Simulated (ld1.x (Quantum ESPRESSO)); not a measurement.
**Logarithmic derivatives: strontium (Sr), RRKJ**

strontium, norm-conserving RRKJ (Kleinman–Bylander form), made with ld1.x (Quantum ESPRESSO) 7.5 (LDA (PZ), scalar-relativistic). Core [Ar] 3d10, reference 4s2 4p6 4d0 5s2 5p0. Waves: 4p (bound): rc 2.10 bohr; 4d (bound, empty): rc 3.85 bohr; 4s (bound): rc 2.15 bohr. Local part: the s channel. Core correction: a·sin(br)/r model core inside 1.62 bohr. rho0 = 0.01.

Occupied shells without a wave of their own: 5s. They enter only through the test configuration that unscreens the potential, and ld1.x also counts them in the model core charge.

The phase is arctan(r·u′/u) with u = r·R(r), unwrapped; energies in Ry, scanned from -5 to 5 Ry. A pole is an energy at which the radial function vanishes at the test radius. The pseudo phase is shifted by a multiple of π to meet the all-electron one at the reference energy, and phase errors are pseudo minus all-electron; the curves can meet again beyond the range given. Levels narrower than the energy grid can be missing from the lists of poles.

```json
{"channel": "s", "radius (bohr)": "4.18", "reference energy (Ry)": "-3.01", "poles, all-electron": "0.42, 3.74", "poles, pseudo": "0.20, 2.83", "unbroken range about the reference energy with phases within 0.05 rad": "below -0.7", "phase error 1 Ry above the reference energy (rad)": "-0.000"}
{"channel": "p", "radius (bohr)": "4.18", "reference energy (Ry)": "-1.68", "poles, all-electron": "-1.67, 1.01, 4.47", "poles, pseudo": "-1.67, 0.84, 3.72", "unbroken range about the reference energy with phases within 0.05 rad": "below -0.2", "phase error 1 Ry above the reference energy (rad)": "-0.004"}
{"channel": "d", "radius (bohr)": "4.18", "reference energy (Ry)": "-0.10", "poles, all-electron": "0.11, 2.24", "poles, pseudo": "0.12, 2.80", "unbroken range about the reference energy with phases within 0.05 rad": "below 0.6", "phase error 1 Ry above the reference energy (rad)": "+0.310"}
```

The potential misses its own reference levels by up to 0.6 eV. ld1.x takes every shell without a wave as core, so the model core holds the 5s electrons as well and exchange and correlation see them twice. This cancels in the reference configuration, but the file is broken for other ones, and its errors say nothing about a proper core correction.

Phases in the p channel:

```csv
E (Ry),all-electron,pseudo
-5.00,1.460,1.460
-4.48,1.453,1.453
-3.96,1.445,1.445
-3.44,1.435,1.435
-2.92,1.421,1.421
-2.40,1.402,1.402
-1.88,1.364,1.364
-1.36,-1.787,-1.788
-0.84,-1.874,-1.876
-0.32,-2.147,-2.172
0.20,-4.049,-4.188
0.72,-4.624,-4.670
1.24,-4.765,-4.822
1.76,-4.888,-5.070
2.28,-5.247,-7.133
2.80,-7.324,-7.698
3.32,-7.698,-7.807
3.84,-7.793,-7.866
4.36,-7.845,-7.920
4.88,-7.886,-7.998
```

Timing: the run behind this took 1.6 s of wall time on one thread (processor not recorded).
